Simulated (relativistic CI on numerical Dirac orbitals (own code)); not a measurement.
## Cn CVI: sensitivity of the levels to the model

Base calculation: Dirac-Coulomb-Breit CI, orbitals from a KLI potential per configuration, model QED (radiative potential, 1s self-energy scaled to tabulated hydrogen-like ionisation energies up to Z = 110 and extrapolated), unscaled Slater integrals.

CI space (outside the closed core 1s2): 2s²2p³, 2s2p⁴, 2p⁵, 2s²2p²3s, 2s²2p²3p, 2s²2p²3d, 2p⁴3s, 2s2p³3s, 2p⁴3p, 2p⁴3d, 2s²2p²4s, 2s2p³3p, 2s²2p²4p, 2s²2p3s², 2s²2p²4d, 2s²2p²4f. Levels of other configurations are missing.

The lowest level and the first level of each name with at least 55 % of one term (blank where a level has no safe partner in the second run):

```tsv
Level	Base (eV)	Shift (eV)
2s²2p³ ²P°3/2	0.0	0.0
2s²2p³ ⁴S°3/2	11140.4	+125.4
2s²2p³ ²D°5/2	11151.6	+162.1
2s²2p³ ²P°1/2	11266.9	+113.6
2s2p⁴ ⁴P5/2	11770.6	+55.4
2s2p⁴ ²S1/2	11974.9	+12.4
2s2p⁴ ⁴P3/2	23001.0	+150.1
2s2p⁴ ²D5/2	23035.4	+197.7
2s2p⁴ ²D3/2	23188.4	+168.2
2s2p⁴ ²P1/2	23192.2	+150.5
2p⁵ ²P°3/2	23894.0	+60.0
2s²2p²3s ⁴P3/2	30175.4	+164.4
2s²2p²3s ²D5/2	30184.3	+197.8
2s²2p²3s ²P1/2	30193.4	+166.5
2s²2p²3s ²D3/2	30201.2	+191.5
2s²2p²3p ²F°7/2	33651.6	+209.3
2s²2p²3p ²D°5/2	33708.1	+200.5
2s²2p²3d ²G7/2	33823.4	+214.4
2s²2p²3d ⁴D1/2	33833.9	+168.0
```

At this charge energies of transitions that change n are usually good to better than 1 %, and those within a shell (Δn = 0) to a few per cent.

Task: One thing was changed in a second run, which moved the levels as shown. Which?
A. Breit term removed
B. QED terms removed
C. P86 correlation estimate
D. configuration mixing switched off

Result: A. Breit term removed. The Breit term mainly narrows fine-structure intervals, so removing it widens them.

LS names give the leading component of a level, which can be under half, so a name can repeat, a term be missing and a line seem to break the LS rules.

Timing: of two timed runs behind this, the shorter needed 0.82 s of wall time and the longer 1.5 s, on one thread (processor not recorded).
